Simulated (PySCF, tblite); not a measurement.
Isomers of C6H10NPS. Computed with GFN2-xTB (tblite): harmonic, unscaled wavenumbers at the GFN2-xTB geometry, gas phase. This tight-binding method is rough: wavenumbers can miss measured ones by several per cent, in bad cases by 10 to 20. One conformer each.

Electronic energies: PBE0/pcSseg-1 single points on the GFN2-xTB geometries (PySCF, gas phase).

| SMILES | electronic energy, lowest = 0 (kcal/mol) |
| --- | --- |
| Cc1scpc1N(C)C | 4.6 |
| CP(C)(=N)c1ccsc1 | 0.6 |
| Cc1pcsc1N(C)C | 4.3 |
| Cc1cpc(N(C)C)s1 | 0.0 |

Task: How do GFN2-xTB zero-point energies change the relative energies?

Result: 
```csv
SMILES,ZPE (kcal/mol),of it from modes above 1550 cm⁻¹,electronic (kcal/mol),"with ZPE, lowest = 0 (kcal/mol)",lowest mode (cm⁻¹),rings
Cc1cpc(N(C)C)s1,92.6,45.0,0.0,2.1,62,1
CP(C)(=N)c1ccsc1,89.8,44.2,0.6,0.0,30,1
Cc1pcsc1N(C)C,92.9,42.9,4.3,6.7,60,1
Cc1scpc1N(C)C,92.9,42.8,4.6,7.0,61,1
```

The zero-point energies span 3.1 kcal/mol, from `CP(C)(=N)c1ccsc1` to `Cc1pcsc1N(C)C`. With it `CP(C)(=N)c1ccsc1` becomes the lowest.

Task: And how do the electronic energies of GFN2-xTB itself compare?

Result: `Cc1cpc(N(C)C)s1` 0.0; `CP(C)(=N)c1ccsc1` 5.4; `Cc1pcsc1N(C)C` 4.5; `Cc1scpc1N(C)C` 5.4 kcal/mol, lowest = 0. Against the energies above, taken from the same isomer `Cc1cpc(N(C)C)s1`, the largest difference is 4.8 kcal/mol.

Task: What do entropy and thermal enthalpy add at 298.15 K and 1 bar (rigid rotor, harmonic oscillator, one conformer each)?

Result: 
```
          SMILES  point group  symmetry number  S (cal/(mol K))  H − H(0) (kcal/mol)  ZPE + H − H(0) − TS (kcal/mol)
 Cc1cpc(N(C)C)s1           C1                1            104.0                 7.59                            69.2
CP(C)(=N)c1ccsc1           C1                1            103.8                 7.59                            66.5
   Cc1pcsc1N(C)C           C1                1            100.4                 7.28                            70.3
   Cc1scpc1N(C)C           C1                1            100.0                 7.23                            70.3
```

Wall time of the runs with 19 atoms in the input, where recorded: PBE0/pcSseg-1 NMR shielding in PySCF (4 runs), 34 to 78 s each. They ran on one thread of Arm Neoverse V1 (where recorded). The times give a sense of scale. Some hosts were shared, so the times are rough.
